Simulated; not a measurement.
All-electron atom: Th XIV in [Xe] 4f14 5d9. Calculated with a radial shooting solver on a logarithmic mesh with Libxc functionals: scalar-relativistic Kohn-Sham, BLYP, spin-polarised, spherical densities, finite nucleus; open shells are filled with parallel spins first (spin-orbit coupling, left out, can overturn this in heavy ions); Fermi nuclear charge, rms radius 5.7848 fm.

Normalised radial functions P(r) = r R(r), r in bohr:

r,4f down,5d up,5d down
0.001257,0.0000,0.0000,0.0000
0.001429,0.0000,0.0001,0.0001
0.001637,0.0000,0.0001,0.0001
0.001875,0.0000,0.0001,0.0001
0.002148,0.0000,0.0002,0.0002
0.002461,0.0000,0.0003,0.0003
0.00282,0.0000,0.0004,0.0004
0.00323,0.0000,0.0005,0.0005
0.003701,0.0000,0.0008,0.0008
0.00424,0.0000,0.0011,0.0011
0.004858,0.0000,0.0016,0.0016
0.005566,0.0000,0.0022,0.0022
0.006377,0.0001,0.0032,0.0032
0.007247,0.0001,0.0044,0.0044
0.008303,0.0002,0.0063,0.0063
0.009513,0.0003,0.0088,0.0089
0.0109,0.0004,0.0125,0.0125
0.01249,0.0007,0.0175,0.0175
0.01431,0.0012,0.0244,0.0244
0.01639,0.0019,0.0339,0.0339
0.01878,0.0031,0.0466,0.0466
0.02151,0.0049,0.0634,0.0634
0.02465,0.0079,0.0855,0.0855
0.02824,0.0124,0.1137,0.1138
0.03235,0.0195,0.1491,0.1492
0.03706,0.0302,0.1922,0.1922
0.04212,0.0451,0.2396,0.2396
0.04826,0.0682,0.2959,0.2959
0.05529,0.1016,0.3554,0.3555
0.06335,0.1489,0.4128,0.4129
0.07258,0.2141,0.4602,0.4603
0.08315,0.3017,0.4873,0.4874
0.09526,0.4154,0.4818,0.4819
0.1091,0.5578,0.4319,0.4320
0.125,0.7283,0.3286,0.3286
0.1433,0.9222,0.1701,0.1701
0.1641,1.1295,-0.0345,-0.0346
0.188,1.3340,-0.2627,-0.2629
0.2154,1.5149,-0.4789,-0.4790
0.2448,1.6433,-0.6321,-0.6322
0.2805,1.7148,-0.7001,-0.7001
0.3214,1.7051,-0.6392,-0.6390
0.3682,1.6107,-0.4402,-0.4398
0.4218,1.4410,-0.1229,-0.1222
0.4833,1.2161,0.2655,0.2665
0.5537,0.9635,0.6589,0.6598
0.6344,0.7127,0.9877,0.9881
0.7268,0.4887,1.1951,1.1948
0.8327,0.3080,1.2520,1.2512
0.954,0.1766,1.1648,1.1639
1.093,0.0911,0.9705,0.9701
1.242,0.0438,0.7390,0.7393
1.423,0.0176,0.4943,0.4952
1.63,0.0060,0.2918,0.2930
1.868,0.0017,0.1502,0.1512
2.14,0.0004,0.0662,0.0669
2.452,0.0001,0.0242,0.0246
2.809,0.0000,0.0071,0.0073

4f down: eigenvalue -527.33 eV, 0 radial nodes, <r> = 0.369 bohr, 90 % of the charge inside 0.573 bohr. 5d up: eigenvalue -278.35 eV, 2 radial nodes at r = 0.161, 0.441 bohr, <r> = 0.885 bohr, 90 % of the charge inside 1.27 bohr. 5d down: eigenvalue -277.25 eV, 2 radial nodes at r = 0.161, 0.441 bohr, <r> = 0.885 bohr, 90 % of the charge inside 1.27 bohr.

Cost: the calculation behind this needed 0.3 s of wall time on one thread (processor not recorded).
